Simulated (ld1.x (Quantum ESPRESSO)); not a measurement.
## Sr: PAW pseudisation with BLYP, scalar-relativistic reference atom.

- Element: strontium (Sr)
- Generator: ld1.x (Quantum ESPRESSO) 7.5
- Type: PAW
- Functional: BLYP
- Relativity: scalar-relativistic
- Frozen core: [Kr]
- Valence charge: 2
- Reference configuration: 4d1 5s1 5p0
- Partial waves: 5s (bound): rcut 2.90, rcutus 3.35 bohr; 5s channel at 3.8 Ry: rcut 2.90, rcutus 3.35 bohr; 5p (bound, empty): rcut 3.45, rcutus 4.25 bohr; 5p channel at 0.8 Ry: rcut 3.45, rcutus 4.25 bohr; 4d (bound): rcut 3.75, rcutus 4.55 bohr; 4d channel at 2.15 Ry: rcut 3.75, rcutus 4.55 bohr
- Local potential: all-electron potential smoothed inside 4.25 bohr (lloc = -1)
- Core correction: Bessel-smoothed model core inside 1.50 bohr
- Augmentation charge: BESSEL, radius 2.15 bohr

All-electron outer shells of the reference configuration (BLYP, scalar-relativistic, ld1.x):

```json
{"shell": "4s", "level (eV)": "-39.71", "outermost node (bohr)": "0.59", "outermost maximum (bohr)": "1.19"}
{"shell": "4p", "level (eV)": "-21.70", "outermost node (bohr)": "0.61", "outermost maximum (bohr)": "1.33"}
{"shell": "5s", "level (eV)": "-3.21", "outermost node (bohr)": "1.66", "outermost maximum (bohr)": "3.67"}
{"shell": "5p", "level (eV)": "-1.09", "outermost node (bohr)": "1.98", "outermost maximum (bohr)": "5.14"}
{"shell": "4d", "level (eV)": "-0.80", "outermost node (bohr)": "0.65", "outermost maximum (bohr)": "2.31"}
```

Does this generation succeed?

No. ld1.x (Quantum ESPRESSO) 7.5 stopped with "new_paw_hamiltonian: negative rho": the spherical valence density built from the smooth waves and the augmentation charge turned negative at some radius.

The run behind this lasted 0.14 s of wall time on one thread (processor not recorded).
